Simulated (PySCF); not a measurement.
# Highest orbital energy against ionisation energy along group 16

Calculated with PySCF 2.14, no spin-orbit coupling. Each cell gives −ε(HOMO) / ΔSCF in eV; NIST values include spin-orbit coupling, (s) semi-empirical, (t) theoretical.

```
                                                              species              UHF              LDA              PBE             PBE0           r2SCAN  NIST (lowest levels)
                                O(2+) (def2-QZVPPD, non-relativistic)  55.800 / 54.615  44.991 / 55.425  45.068 / 55.276  47.904 / 55.310  46.133 / 55.607            54.936 (s)
                                S(2+) (def2-QZVPPD, non-relativistic)  34.731 / 34.159  28.864 / 34.877  28.953 / 34.832  30.580 / 34.874  29.485 / 35.022      34.86 ± 0.04 (s)
                               Se(2+) (def2-QZVPPD, non-relativistic)  31.410 / 30.951  26.305 / 31.716  26.269 / 31.530  27.749 / 31.591  26.783 / 31.787        31.697 ± 0.019
Te(2+) (def2-QZVPPD with the def2 core potential (28 electrons), ECP)  27.355 / 26.969  23.064 / 27.708  22.982 / 27.489  24.268 / 27.559  23.431 / 27.702          27.84 ± 0.04
Po(2+) (def2-QZVPPD with the def2 core potential (60 electrons), ECP)  25.960 / 25.602  21.941 / 26.359  21.822 / 26.114  23.047 / 26.181  22.235 / 26.271        27.3 ± 0.7 (s)
```

Q: How far is −ε(HOMO) from ΔSCF on average for each method, and why?

A: UHF 0.59 eV; LDA -6.18 eV; PBE -6.03 eV; PBE0 -4.39 eV; r2SCAN -5.66 eV. Hartree-Fock orbital energies lack relaxation and so exceed the ΔSCF value; semilocal functionals have convex E(N) from self-interaction, so their HOMO lies far too high; exact exchange moves hybrids part of the way back.
